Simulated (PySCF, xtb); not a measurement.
Al(F)(Me)2(OH2) (C2H8AlFO), SMILES O.[F][Al]([CH3])[CH3] (of its parts, which are bonded in the computed structure), neutral, multiplicity 1.

Harmonic wavenumbers (cm⁻¹) from GFN2-xTB run with xtb at its own minimum, in rising order: 64, 74, 91, 114, 128, 144, 166, 209, 226, 300, 315, 512, 524, 531, 600, 634, 680, 750, 1341, 1343, 1404, 1476, 1482, 1489, 1492, 2938, 2940, 2946, 2952, 2966, 2968, 3531, 3569.

Task: What does PBE-D3(BJ)/def2-SVP (PySCF 2.14.0) give at its own minimum? (Estimate from the structure and the level; the computed values follow.)

Result: 77, 96, 132, 142, 161, 202, 217, 306, 364, 506, 532, 592, 598, 643, 661, 683, 717, 821, 1170, 1174, 1376, 1381, 1385, 1390, 1565, 2953, 2961, 3044, 3045, 3052, 3060, 3508, 3718. Paired by order, the mean absolute difference is 82 cm⁻¹ and the zero-point energies are 58.5 and 60.4 kcal/mol.
